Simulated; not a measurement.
fac-V(H2O)3(CN)3 (C₃H₆N₃O₃V). Total charge 0; triplet. Geometry PBE-D4/def2-SVP, basis def2-TZVP.

| run | HOMO (eV) | LUMO (eV) |
| --- | --- | --- |
| A | -10.93 | -1.92 |
| B | -6.07 | -5.55 |
| C | -8.38 | -4.26 |
| D | -6.68 | -5.48 |
| E | -12.17 | 0.84 |

HOMO and LUMO are taken over both spins.

Task: The runs used HF, PBE, PBE0, r2SCAN, ωB97X-V. Estimate which is which.

Result: A ωB97X-V (range-separated); B PBE (0 % exact exchange); C PBE0 (25 % exact exchange); D r2SCAN (0 % exact exchange); E HF (100 % exact exchange). Exact exchange lowers occupied and raises empty levels; among semilocal functionals meta-GGAs tend to open the gap a little, and such runs are hard to tell apart. The gap grows from 0.52 eV (PBE) to 13.01 eV (HF). At HF/def2-TZVP the charge 0 triplet is spin-contaminated (final ⟨S²⟩ up to 2.18, 2.00 for a pure state).

Run times: 5 timed runs behind this (inputs of 16 atoms) took 7 s to 1.7 min of wall time each (median 36 s), on 4 threads of Intel Xeon 6975P-C. The hosts were shared, and the program was a development build.
